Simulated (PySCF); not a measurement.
Species: chlorodimethylsilane, C2H7ClSi.
SMILES: `C[SiH](C)Cl`

Theory: PBE0/pcSseg-1 in PySCF (dipole) on a GFN2-xTB geometry, gas phase.

Masses are those of the commonest isotopes; rigid-rotor values at the optimised geometry. 

(1) Give the principal moments of inertia and the rotational constants in cm⁻¹.

(2) What kind of rotor is it?

(3) What does the inertial defect say?

(4) Give the other two planar moments, Paa and Pbb, and the rms extents of the mass along the axes.

(5) Give the coordinates in the principal-axis frame, origin at the centre of mass.

(6) Which lines would a microwave search look for?

(7) Estimate the classical rotational partition function at 100 K, 298.15 K and 500 K.

Results:

(1) Ia = 95.79, Ib = 154.18, Ic = 220.54 u·Å²; 505379 MHz·u·Å²/I gives 5276, 3278 and 2292 MHz, that is A = 0.17599, B = 0.10934, C = 0.07644 cm⁻¹.

(2) An asymmetric top; Ray's κ = -0.339.

(3) Not planar: Δ = Ic − Ia − Ib = -29.44 u·Å². For a rigid frame Δ = −2 Σ m c², so Σ m c² = 14.72 u·Å² lies off the ab plane: 7.40 from hydrogen and 7.32 from heavier atoms. The atom farthest from that plane is 1.88 Å away.

(4) Paa = Σ m a² = (Ib + Ic − Ia)/2 = 139.46 and Pbb = Σ m b² = (Ia + Ic − Ib)/2 = 81.07 u·Å². With the mass M = 94.00 u, the rms extents √(P/M) along a, b and c are 1.22, 0.93, 0.40 Å.

(5) The sense of each axis is arbitrary; atoms in the order of the calculation.
```
atom  mass (u)   a (Å)   b (Å)   c (Å)
  C1    12.000   1.275  -1.562   0.290
 Si2    27.977   0.457   0.000  -0.417
  C3    12.000   1.275   1.562   0.290
 Cl4    34.969  -1.505   0.000   0.112
  H5     1.008   2.324  -1.615   0.016
  H6     1.008   0.793  -2.462  -0.080
  H7     1.008   1.217  -1.585   1.376
  H8     1.008   0.510   0.000  -1.881
  H9     1.008   0.795   2.462  -0.082
 H10     1.008   1.214   1.586   1.376
 H11     1.008   2.325   1.613   0.019
```

(6) The dipole components are |μa| = 2.02 D, |μb| = 0.00 D, |μc| = 0.03 D; the mirror of this Cs structure is the ac plane, so μb vanishes by symmetry and there are no b-type lines. Intensities carry the squares of the components, which stand as 1.00 : 0.00 (a : c). Some lines, for components of 0.1 D or more:

```json
{"type": "a", "branch": "Q", "J(Ka,Kc)": "1(1,0) ← 1(1,1)", "MHz": "986", "lower level (cm⁻¹)": "0.252"}
{"type": "a", "branch": "Q", "J(Ka,Kc)": "3(2,1) ← 3(2,2)", "MHz": "1296", "lower level (cm⁻¹)": "1.447"}
{"type": "a", "branch": "Q", "J(Ka,Kc)": "2(1,1) ← 2(1,2)", "MHz": "2959", "lower level (cm⁻¹)": "0.591"}
{"type": "a", "branch": "R", "J(Ka,Kc)": "1(0,1) ← 0(0,0)", "MHz": "5569", "lower level (cm⁻¹)": "0.000"}
{"type": "a", "branch": "Q", "J(Ka,Kc)": "3(1,2) ← 3(1,3)", "MHz": "5863", "lower level (cm⁻¹)": "1.094"}
{"type": "a", "branch": "R", "J(Ka,Kc)": "2(0,2) ← 1(0,1)", "MHz": "10854", "lower level (cm⁻¹)": "0.186"}
{"type": "a", "branch": "R", "J(Ka,Kc)": "2(1,1) ← 1(1,0)", "MHz": "12125", "lower level (cm⁻¹)": "0.285"}
{"type": "a", "branch": "R", "J(Ka,Kc)": "3(1,3) ← 2(1,2)", "MHz": "15071", "lower level (cm⁻¹)": "0.591"}
{"type": "a", "branch": "R", "J(Ka,Kc)": "3(2,2) ← 2(2,1)", "MHz": "16708", "lower level (cm⁻¹)": "0.890"}
{"type": "a", "branch": "R", "J(Ka,Kc)": "3(2,1) ← 2(2,0)", "MHz": "17719", "lower level (cm⁻¹)": "0.899"}
{"type": "a", "branch": "R", "J(Ka,Kc)": "3(1,2) ← 2(1,1)", "MHz": "17975", "lower level (cm⁻¹)": "0.690"}
```

(7) Point group Cs, symmetry number σ = 1; q = (√π/σ)·√((kT/h)³/(ABC)), k/h = 20836.6 MHz/K: 26800 at 100 K, 138000 at 298.15 K, 299000 at 500 K.

GFN2-xTB frequencies: not computed here. Zero-point vibration and centrifugal distortion are left out. A rigid rotor knows nothing of internal rotation, which can split or shift real lines. Quadrupole hyperfine structure (35Cl) is left out.

Cost: the PBE0/pcSseg-1 NMR shielding run behind this (11 atoms in its input) took 8.2 s on one thread (processor not recorded).
